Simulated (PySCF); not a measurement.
Species: C₃H₉NSi.
Atom-mapped SMILES: `[CH2:1]=[CH:2][CH2:3][NH:4][SiH3:5]` (hydrogens: H6, H7 on C1; H8 on C2; H9, H10 on C3; H11 on N4; H12, H13, H14 on Si5)

Method: PySCF 2.14.0, PBE0-D3(BJ)/def2-SVP geometry optimisation, gas phase; density fitting, grid level 1; the optimiser is geomeTRIC in internal coordinates, started from a GFN2-xTB structure with every atom displaced at random (about 0.01 Å).

Step 2: E = -12610.1220 eV
```
atom  x, y, z in Å  |  force x, y, z in eV/Å
C1     -2.6659    0.2016    0.1566    0.013  -0.107   0.025
C2     -1.4953    0.4736   -0.4209   -0.013   0.094  -0.035
C3     -0.3146   -0.4490   -0.4587   -0.032  -0.100  -0.075
N4      0.8477    0.1478    0.1600    0.044   0.002   0.103
Si5     2.4866   -0.0619   -0.3603   -0.001  -0.041  -0.040
H6     -2.8464   -0.7625    0.6469    0.003   0.027  -0.011
H7     -3.4907    0.9196    0.1583    0.024   0.001  -0.009
H8     -1.3389    1.4507   -0.8942    0.027   0.011   0.005
H9     -0.0604   -0.6674   -1.5133   -0.037   0.025   0.023
H10    -0.5980   -1.4226   -0.0099    0.014   0.005   0.014
H11     0.6959    0.3753    1.1375   -0.013   0.063  -0.011
H12     3.1164   -1.3879   -0.0318   -0.005   0.007  -0.005
H13     3.3194    0.9962    0.2865   -0.016   0.001   0.014
H14     2.5188    0.0765   -1.8487   -0.007   0.012   0.001
```

Step 3: E = -12610.1224 eV
```
atom  x, y, z in Å  |  force x, y, z in eV/Å
C1     -2.6540    0.1869    0.1482   -0.101   0.210  -0.075
C2     -1.4876    0.4866   -0.4235   -0.030  -0.118   0.057
C3     -0.3113   -0.4410   -0.4513    0.009   0.050   0.049
N4      0.8466    0.1616    0.1708    0.049  -0.035   0.083
Si5     2.4769   -0.0724   -0.3634   -0.009   0.055   0.047
H6     -2.8247   -0.7819    0.6234    0.008  -0.087   0.045
H7     -3.4879    0.8959    0.1548    0.025  -0.035   0.003
H8     -1.3295    1.4685   -0.8879    0.000  -0.030   0.027
H9     -0.0527   -0.6568   -1.5005    0.014  -0.042  -0.113
H10    -0.5934   -1.4131    0.0028   -0.017   0.033  -0.020
H11     0.6905    0.4085    1.1439    0.008   0.029  -0.066
H12     3.0944   -1.4028   -0.0378    0.009  -0.022  -0.009
H13     3.3182    0.9816    0.2786    0.022  -0.008   0.002
H14     2.4891    0.0682   -1.8501    0.014   0.000  -0.031
```

Task: Estimate the geometry and energy of step 4. (The exact step hangs on the optimiser's Hessian estimate; all steps are aligned on step 3, rigid shifts and turns removed.)

Result: E = -12610.1246 eV, largest force 0.074 eV/Å
```
atom  x, y, z in Å  |  force x, y, z in eV/Å
C1     -2.6636    0.1908    0.1475    0.004   0.027  -0.025
C2     -1.4907    0.4773   -0.4179   -0.005   0.013   0.000
C3     -0.3095   -0.4446   -0.4509   -0.017   0.018   0.070
N4      0.8498    0.1603    0.1714    0.001  -0.059  -0.005
Si5     2.4807   -0.0695   -0.3638   -0.005   0.033   0.022
H6     -2.8409   -0.7771    0.6263   -0.010  -0.035   0.019
H7     -3.4915    0.9052    0.1485    0.010  -0.008   0.000
H8     -1.3283    1.4587   -0.8805    0.001   0.004   0.007
H9     -0.0546   -0.6603   -1.5034    0.006  -0.009  -0.037
H10    -0.5902   -1.4170    0.0019    0.004   0.001  -0.004
H11     0.6945    0.4111    1.1427   -0.008   0.029  -0.032
H12     3.1001   -1.4009   -0.0424    0.000  -0.009  -0.008
H13     3.3235    0.9823    0.2802    0.010  -0.006   0.003
H14     2.4952    0.0736   -1.8516    0.009   0.002  -0.009
```

The energy changes by -0.0021 eV. The first-order estimate −F·Δx gives -0.0040 eV and the mean of the old and new forces, exact on a quadratic surface, -0.0022 eV. The step makes an angle of 71° with the force vector and moves no atom by more than 0.017 Å.

The cost below is that of the whole optimisation. Time: 40 s wall; peak memory 0.51 GiB. Hardware: one thread, Arm Neoverse V2 (aarch64), shared host with 96 logical CPUs at a one-minute load of 49.
